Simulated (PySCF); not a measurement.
Two species compared at the same levels of theory.

First species: C7H9NS.
InChI=1S/C7H9NS/c1-5(4-8)6(2)7(3)9/h6H,1H2,2-3H3/t6-/m1/s1

Second species: C4H12N2Si2.
Atom-mapped SMILES: `[CH3:1][SiH2:2][NH:3][SiH2:4][CH2:5][CH2:6][C:7]#[N:8]` (hydrogens: H9, H10, H11 on C1; H12, H13 on Si2; H14 on N3; H15, H16 on Si4; H17, H18 on C5; H19, H20 on C6)

Levels: PBE0/pcSseg-1 for dipole moment, HOMO energy, LUMO energy and HOMO–LUMO gap; GFN2-xTB for rotational constant A and rotational constant C. Geometries: GFN2-xTB. Each species is one conformer at its optimised geometry, gas phase, non-relativistic unless stated; the electronic structure was computed with PySCF and density fitting.

Dipoles, sizes and rotational constants follow the conformer. The torsions of the flexible species, by atom-mapped SMILES:
- `[CH2:1]=[C:2]([C:3]#[N:4])[C@@H:5]([CH3:6])[C:7]([CH3:8])=[S:9]`: C1–C2–C5–C6 140°, C2–C5–C7–C8 -82°
- `[CH3:1][SiH2:2][NH:3][SiH2:4][CH2:5][CH2:6][C:7]#[N:8]`: C1–Si2–N3–Si4 12°, Si2–N3–Si4–C5 175°, N3–Si4–C5–C6 178°, Si4–C5–C6–C7 179°

Question: Which of the two has the higher dipole moment, and by how much?

Answer: The second: 3.94 D against 2.17 D, a difference of 1.77 D.

Question: Which of the two has the higher HOMO energy, and by how much?

Answer: The first: -6.57 eV against -7.47 eV, a difference of 0.90 eV.

Question: Which has the higher rotational constant A?

Answer: The second: 5.764 GHz against 1.989 GHz, a difference of 3.775 GHz.

Question: Which of the two has the higher rotational constant C, and by how much?

Answer: The first: 0.902 GHz against 0.402 GHz, a difference of 0.500 GHz.

Question: Which has the higher LUMO energy?

Answer: The second: 0.28 eV against -2.44 eV, a difference of 2.72 eV.

Question: Which has the higher HOMO–LUMO gap?

Answer: The second: 7.75 eV against 4.13 eV, a difference of 3.62 eV.

On the first: The dipole matches unit charges of opposite sign 0.45 Å apart (1 e·Å = 4.8032 D).

On the second: The dipole matches unit charges of opposite sign 0.82 Å apart (1 e·Å = 4.8032 D).

Run times: of two timed runs behind this (PBE0/pcSseg-1 NMR shielding; inputs of 18 to 20 atoms), the shorter took 49 s of wall time and the longer 62 s, on one thread of Intel Xeon or Intel Xeon Platinum 8488C. The hosts were shared with other jobs.
